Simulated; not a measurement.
The gradient vanishes at this geometry of [GaBr2]+.

```xyz
3

Ga    -0.0002     0.0000     0.0000
Br    -0.1281     1.7518    -1.3008
Br     0.1283    -1.7518     1.3008
```
Charge +1, spin multiplicity 1.

Task: Minimum or saddle, according to PBE/def2-TZVP, restricted?

Result: Minimum. Modes (cm⁻¹): 82, 82, 242, 451.
